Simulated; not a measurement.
Reaction (formal exchange of groups at a B–Si bond): `CO[SiH2]BO` + `N#COCF` → `N#COBO` + `CO[SiH2]CF`

Calculated with an electronic-structure code (gas phase, PBE0-D4/def2-TZVP geometries, no zero-point term in ΔE). CCSD(T)/CBS adds triple-zeta CCSD(T) − MP2 to the extrapolated MP2 energy (def2 sets, frozen cores). This one scheme is used for every species. Each species was taken in one conformer, which may not be the lowest.

```tsv
species	CCSD(T)/CBS(def2) energy (Eh)
`CO[SiH2]BO`	-506.54522
`N#COCF`	-306.91193
`N#COBO`	-269.15112
`CO[SiH2]CF`	-544.37599
```

Work out ΔE.

ΔE = (-269.15112) + (-544.37599) − (-506.54522) − (-306.91193) = -0.06996 Eh = -183.7 kJ/mol.

Largest T1 diagnostic among the species: 0.015.

In def2-TZVPP, CCSD(T) changes the Hartree–Fock value by +16.2 kJ/mol (the triples alone add +3.5 kJ/mol) and MP2 changes it by +7.9 kJ/mol. From PBE to PBE0 (25 % exact exchange), in def2-TZVPP and without D4, ΔE moves by −7.1 kJ/mol.

Wall-clock times of runs on species here: CCSD(T)/def2-TZVPP single point (4 runs), 11 s to 3.2 min each. They ran on 2 to 4 threads of various AMD EPYC and Arm Neoverse processors, plus one NVIDIA H100 GPU for one of the runs. Shared hosts and GPUs; development build.
